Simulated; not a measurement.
## A geometry optimisation of CFSi2+ with PBE0-D4/def2-TZVP

The starting geometry of this gas-phase singlet was optimised with GFN2-xTB.

```yaml
atoms:
  - { symbol: C, position_ang: [0.4949, -0.5513, -0.0901] }
  - { symbol: F, position_ang: [-0.3392, 0.2782, -0.8038] }
  - { symbol: Si, position_ang: [2.2710, -0.1304, -0.3656] }
  - { symbol: Si, position_ang: [-0.4562, -1.7933, 0.8898] }
```

**Question.** Predict what becomes of its bonds when it is optimised with PBE0-D4/def2-TZVP.

**Answer.** A new bond forms, giving a structure given below by its coordinates. Contacts that close: Si3–Si4 (3.43 → 2.35 Å).

The energy falls by 0.43 eV over 27 steps:

| step | E − E(last) (eV) |
| --- | --- |
| 1 | 0.426 |
| 4 | 0.364 |
| 7 | 0.358 |
| 10 | 0.353 |
| 13 | 0.332 |
| 15 | 0.322 |
| 18 | 0.308 |
| 21 | 0.183 |
| 24 | 0.006 |
| 27 | 0.000 |

Final geometry (Å):

```xyz
4

C     0.0248   -0.4289   -0.2032
F    -0.3013    0.5208   -0.9834
Si    2.0420   -0.5637   -0.0375
Si    0.2049   -1.7248    0.8543
```

Frequencies at the end are all real (lowest 179 cm⁻¹). Run with an electronic-structure code, 57 s on 2 threads of Arm Neoverse V1, with other jobs on the host.
